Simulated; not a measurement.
Results of a calculation; reference values are marked as such.
Species: the barium ion Ba4+. Configuration: [Kr] 4d10 5s2 5p4.

Code: a radial shooting solver on a logarithmic mesh with Libxc functionals. Model: scalar-relativistic Kohn-Sham, BLYP, spin-unpolarised, spherical densities, point nucleus.

Energy parts (hartree):
total: -8132.6287
kinetic: 8586.2315
electron-nucleus: -19602.6914
Hartree: 3080.8029
exchange-correlation: -196.9717

Orbitals (lengths in bohr, moments of r in powers of bohr; <r^-3> diverges for s and p1/2; r(90%) holds 90 % of the orbital's charge):
| orbital | occ. | eigenvalue (hartree) | <r^4> | <r^-3> | r(90%) |
|---|---|---|---|---|---|
| 1s | 2 | -1370.977 | 2.073e-06 | - | 0.0461 |
| 2s | 2 | -217.9424 | 0.0003465 | - | 0.170 |
| 2p | 6 | -195.5949 | 0.0002523 | 7029 | 0.157 |
| 3s | 2 | -47.15446 | 0.01438 | - | 0.429 |
| 3p | 6 | -39.99155 | 0.01504 | 1382 | 0.435 |
| 3d | 10 | -29.58626 | 0.01272 | 190.0 | 0.417 |
| 4s | 2 | -10.41093 | 0.3814 | - | 0.968 |
| 4p | 6 | -8.09821 | 0.5057 | 290.0 | 1.04 |
| 4d | 10 | -4.73896 | 0.8883 | 32.15 | 1.20 |
| 5s | 2 | -2.57602 | 10.99 | - | 2.24 |
| 5p | 4 | -1.97688 | 18.45 | 46.99 | 2.56 |
| 4f | 0 | -1.30148 | 7.688 | 3.134 | 2.04 |
| 5d | 0 | -1.19545 | 56.10 | 3.834 | 3.40 |
| 6s | 0 | -1.02842 | 192.9 | - | 4.57 |
| 6p | 0 | -0.84362 | 316.9 | 12.65 | 5.17 |

The highest occupied level is 5p at -53.794 eV. Summed over all electrons, <r^2> = 33.36 bohr^2, which gives a Langevin (diamagnetic) susceptibility term of -26.4 x 10^-6 cm^3/mol. For comparison, the ionisation energy in NIST's Atomic Spectra Database is 58 eV (theoretical). In exact Kohn-Sham theory the highest level is minus the ionisation energy, but local and semilocal functionals leave it too shallow, through self-interaction and a potential that decays too fast; potentials with the right tail come closer. The density falls to 0.001 e/bohr^3 at r = 3.40 bohr.

Beside tabulated values, note that spin-unpolarised runs miss the spin-polarisation part of the exchange energy of open shells.

Cost: the calculation behind this took 0.08 s (wall time) on one thread (processor not recorded).
